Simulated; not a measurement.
AlH2(NMe2) (C2H8AlN). Charge 0, multiplicity 1. Geometry PBE0-D4/def2-SVP, basis def2-TZVP.

Cartesian coordinates in Å:
```
Al -1.210 -0.935 -1.064
H -0.893 -2.461 -1.361
H -2.467 -0.135 -1.612
N -0.051 -0.039 -0.044
C -0.204 1.351 0.307
C 1.139 -0.629 0.519
H -0.270 1.496 1.404
H -1.120 1.771 -0.138
H 0.650 1.963 -0.046
H 1.226 -1.689 0.235
H 2.058 -0.114 0.174
H 1.141 -0.578 1.626
```

```tsv
run	HOMO (eV)	LUMO (eV)
A	-5.46	-1.20
B	-5.27	-1.52
C	-5.15	-1.41
D	-7.80	0.12
E	-8.73	0.78
F	-5.39	-1.72
```

**Question.** The runs used BLYP, CAM-B3LYP, LDA (SPW92), PBE, r2SCAN, ωB97M-V. Estimate which is which.

**Answer.** A r2SCAN (0 % exact exchange); B PBE (0 % exact exchange); C BLYP (0 % exact exchange); D CAM-B3LYP (range-separated); E ωB97M-V (range-separated); F LDA (SPW92) (0 % exact exchange). Exact exchange lowers occupied and raises empty levels; among semilocal functionals meta-GGAs tend to open the gap a little, and such runs are hard to tell apart. The gap grows from 3.67 eV (LDA (SPW92)) to 9.51 eV (ωB97M-V).

Run times: 6 timed runs behind this (inputs of 12 atoms) needed 0.95 to 6 s of wall time each (median 1.7 s), on 4 threads of Arm Neoverse V1. Of these: wB97M-V/def2-TZVP single point, 6 s. The hosts were shared, and the program was a development build.
